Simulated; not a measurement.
Gas-phase electronic energies from the program, PBE0-D4/def2-TZVP geometries. CCSD(T)/CBS is the MP2 limit (def2-TZVPP, def2-QZVPP) plus CCSD(T) − MP2 in def2-TZVPP, frozen cores. This one scheme is used for every species. Functionals use def2-TZVPP. One conformer a species, not always the lowest.

Consider the redistribution: `[CH3][Al]([SiH3])[O][SiH3]` + `C=[CH][AlH][F]` → `C=[CH][Al]([CH3])[SiH3]` + `[F][AlH][O][SiH3]`.

```csv
species,PBE-D4 energy (Eh)
`[CH3][Al]([SiH3])[O][SiH3]`,-939.74820
`C=[CH][AlH][F]`,-420.67985
`C=[CH][Al]([CH3])[SiH3]`,-651.23670
`[F][AlH][O][SiH3]`,-709.18861
```

Problem. Work out ΔE.

Solution. ΔE = (-651.23670) + (-709.18861) − (-939.74820) − (-420.67985) = 0.00274 Eh = +7.2 kJ/mol. CCSD(T)/CBS gives +4.3 kJ/mol.

Largest T1 diagnostic among the species: 0.012.

Wall-clock times of runs on species here: CCSD(T)/def2-TZVPP single point (4 runs), 2.3 s to 13 min each. They ran on 2 to 4 threads of various AMD EPYC, Arm Neoverse and Intel Xeon processors (where recorded), plus one NVIDIA H100 GPU for one of the runs. Some shared hosts and GPUs; development build.
